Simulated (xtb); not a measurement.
Intended: CHO3, charge -1, singlet, geometry from GFN2-xTB, GFN2-xTB with ALPB(water) (xtb).

xtb was given this input:
```
$ xtb mol.xyz --gfn 2 --chrg -1 --uhf 0 --alpb water --json

# file mol.xyz
6

O     1.13393356   -0.59547373    0.06006873
C    -0.17204899    0.04624794   -0.01054587
O    -0.11749047    1.27346465    0.03311655
O    -1.10808714   -0.72896887   -0.10125746
O    -1.10808714   -0.72896887   -0.10125746
H     1.76544629    0.13033604    0.12785263
```

Output, abridged:

```
   ID    Z sym.   atoms
    1    8 O      1, 3-5
    2    6 C      2
    3    1 H      6

           -------------------------------------------------
          |                Calculation Setup                |
           -------------------------------------------------

########################################################################
[ERROR] Program stopped due to fatal error
-3- Some atoms in the start geometry are *very* close
-2- XTB REFUSES TO CONTINUE WITH THIS CALCULATION!
-1- Found *very* short distance of  0.000E+00 for O4-O5
########################################################################
```

Problem. Diagnose this run.

Solution. The line of atom 4 was pasted twice. The program stops before any SCF cycle: `-1- Found *very* short distance of  0.000E+00 for O4-O5`. Mend: delete the second copy.
```diff
 # file mol.xyz
-6
+5
-O    -1.10808714   -0.72896887   -0.10125746
```
The mended run converges to -15.21715 Eh.
